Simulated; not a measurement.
Calculated with an electronic-structure code (gas phase, PBE0-D4/def2-TZVP geometries, no zero-point term in ΔE). CCSD(T)/CBS is the MP2 limit (def2-TZVPP, def2-QZVPP) plus CCSD(T) − MP2 in def2-TZVPP, frozen cores. This one scheme is used for every species. Functionals use def2-TZVPP. Each species was taken in one conformer, which may not be the lowest.

Reaction (substitution at a C–O bond): `CC(C)O[Si]F` + `BNC(C)C` → `BN(C(C)C)C(C)C` + `O[Si]F`

CCSD(T)/CBS gives -6.2 kJ/mol.

Question: Another level gave +8.3 kJ/mol. Which?
A. B2PLYP/def2-TZVPP
B. ωB97X-V/def2-TZVPP
C. CCSD(T)/def2-TZVPP
D. MP2/def2-TZVPP

Answer: A. B2PLYP 8.3, ωB97X-V 0.6, CCSD(T)/def2-TZVPP -7.1, MP2/def2-TZVPP -12.9 kJ/mol.

Largest T1 diagnostic among the species: 0.015.

The D4 term adds −14.4 kJ/mol with B3LYP and −8.6 kJ/mol with PBE0; it sums over pairs of atoms, weighted by their polarisabilities, and B3LYP, whose exchange is more repulsive, gets the larger term. In def2-TZVPP, CCSD(T) changes the Hartree–Fock value by −34.8 kJ/mol (the triples alone add −4.2 kJ/mol) and MP2 changes it by −40.6 kJ/mol.

B3LYP here is the variant with VWN-RPA as its local correlation; programs differ in this.

CCSD(T)/CBS has its own doubt, a few kJ/mol and more with outer-core shells, so smaller differences from it don't rank the levels.

Wall times of runs on species here: CCSD(T)/def2-TZVPP single point (4 runs), 5.5 s to 11 min each. They ran on 2 to 4 threads of Arm Neoverse V2 or Intel Xeon at 2.5 GHz (where recorded), plus one NVIDIA H100 GPU for one of the runs. Some shared hosts and GPUs; development build.
